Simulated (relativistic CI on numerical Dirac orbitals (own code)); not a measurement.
## Line list: Electric-dipole lines, Cm39+

Method of calculation: Dirac-Coulomb-Breit CI, separate exchange-only KLI orbitals for each configuration, model QED, unscaled Slater integrals (own radial code, finite nucleus).

Configurations in the expansion (outside the closed core [Ar] 3d10): 4s²4p⁶4d¹⁰4f¹¹, 4s²4p⁶4d⁹4f¹², 4s²4p⁶4d¹⁰4f¹⁰5s, 4s²4p⁶4d⁸4f¹³, 4s²4p⁶4d¹⁰4f⁹5s², 4s²4p⁶4d¹⁰4f¹⁰5p, 4s²4p⁵4d¹⁰4f¹², 4s²4p⁶4d¹⁰4f¹⁰5d, 4s4p⁶4d¹⁰4f¹², 4s²4p⁴4d¹⁰4f¹³, 4s²4p⁵4d⁹4f¹³, 4p⁶4d¹⁰4f¹³, 4s4p⁶4d⁹4f¹³, 4s4p⁶4d¹⁰4f¹¹5s, 4s4p⁵4d¹⁰4f¹³, 4p⁶4d¹⁰4f¹²5s. Levels of other configurations are missing.

```
λ vac (Å)                        Lower                          Upper   A (s⁻¹)        gf  Branching (%)
   39.661    4s²4p⁶4d¹⁰4f¹¹ ²P°3/2 [4]   4s²4p⁶4d¹⁰4f¹⁰5s ⁴G5/2 [198]  2.77e+05  3.92e-07            9.6
   40.366    4s²4p⁶4d¹⁰4f¹¹ ²D°5/2 [5]   4s²4p⁶4d¹⁰4f¹⁰5s ⁴G5/2 [198]  1.71e+05  2.50e-07            5.9
   40.417   4s²4p⁶4d¹⁰4f¹¹ ²H°11/2 [3]  4s²4p⁶4d¹⁰4f¹⁰5s ⁴K11/2 [175]  2.88e+05  8.47e-07           13.2
   40.780   4s²4p⁶4d¹⁰4f¹¹ ⁴I°15/2 [1]  4s²4p⁶4d¹⁰4f¹⁰5s ⁴M17/2 [130]  9.67e+04  4.34e-07           15.1
   41.619   4s²4p⁶4d¹⁰4f¹¹ ²H°11/2 [3]   4s²4p⁶4d¹⁰4f¹⁰5s ⁴G9/2 [133]  1.28e+05  3.32e-07           16.6
   42.191    4s²4p⁶4d¹⁰4f¹¹ ²G°9/2 [2]   4s²4p⁶4d¹⁰4f¹⁰5s ²G9/2 [108]  7.62e+04  2.03e-07            6.9
   42.545  4s²4p⁶4d¹⁰4f¹¹ ²K°15/2 [12]  4s²4p⁶4d¹⁰4f¹⁰5s ²L15/2 [173]  5.18e+05  2.25e-06           20.6
   42.750    4s²4p⁶4d¹⁰4f¹¹ ²G°9/2 [2]   4s²4p⁶4d¹⁰4f¹⁰5s ²I11/2 [95]  7.90e+04  2.60e-07            2.9
   43.126   4s²4p⁶4d¹⁰4f¹¹ ⁴I°15/2 [1]   4s²4p⁶4d¹⁰4f¹⁰5s ²L17/2 [71]  1.88e+05  9.42e-07           12.5
   43.798  4s²4p⁶4d¹⁰4f¹¹ ²I°13/2 [16]  4s²4p⁶4d¹⁰4f¹⁰5s ²I13/2 [154]  1.07e+06  4.29e-06           50.3
   45.663    4s²4p⁶4d¹⁰4f¹¹ ²G°9/2 [2]    4s²4p⁶4d¹⁰4f¹⁰5s ⁴F9/2 [50]  2.91e+05  9.11e-07           18.5
   46.858    4s²4p⁶4d¹⁰4f¹¹ ²P°3/2 [4]    4s²4p⁶4d¹⁰4f¹⁰5s ⁴P5/2 [45]  3.06e+05  6.05e-07           10.4
```

Terms are leading LS components. Brackets give the number of a level in order of energy, since labels repeat. The list gives strong lines, with weight on those to low levels, without lines whose two gauges differ by over a factor of 2.5, among the lowest 200 of 2710 levels, so that lines to higher ones, which can be the strongest, are missing. Levels whose partners in the same complex of configurations lie outside the list can be far off, and so can their lines. Rates are taken at the computed energies, electric ones in the length gauge.

At this charge energies of transitions that change n are usually good to better than 1 %, and those within a shell (Δn = 0) to a few per cent. Terms inside the open d or f shell come out 10 to 20 % too wide with unscaled integrals.

LS names give the leading component of a level, which can be under half, so a name can repeat, a term be missing and a line seem to break the LS rules.

Cost: the run behind this took 3 s on one thread (processor not recorded).
